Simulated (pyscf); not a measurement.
A first-order saddle from PySCF, ωB97X-D3(BJ)/def2-SVP:

```xyz
7

O     -0.0225    -0.1313     1.7976
Mo    -0.1052    -0.0745     0.0373
O      1.3380     0.2591    -0.7286
O     -1.1860     1.3056     0.2253
O     -0.8815    -1.5684    -0.7518
H     -0.8532     0.8315     1.4194
H     -0.5394    -2.0890    -1.4895
```
Charge 0, spin multiplicity 1.

Surface: singlet, charge 0. Lowest wavenumbers (cm⁻¹): 2108i, 215, 220, 252, 269.

Problem. What reaction is this the transition state of?

Solution. O=Mo(=O)(OH)–OH <-> O=Mo(=O)(OH)–OH, a hydrogen shift read from left to right: H–O broken and H–O formed. At ωB97M-D3(BJ)/def2-TZVP it lies +52.8 kcal/mol from the left side and +52.8 kcal/mol from the right (each side as separated species at their lowest minima found). The hydrogen passes between two oxygens bound to the same Mo, so the four-membered ring at the saddle also brings it close to Mo, a contact that neither side keeps. This is the saddle that the search found; another between the same sides may lie lower. Elements past Kr carry the def2 core potentials, without spin-orbit coupling.
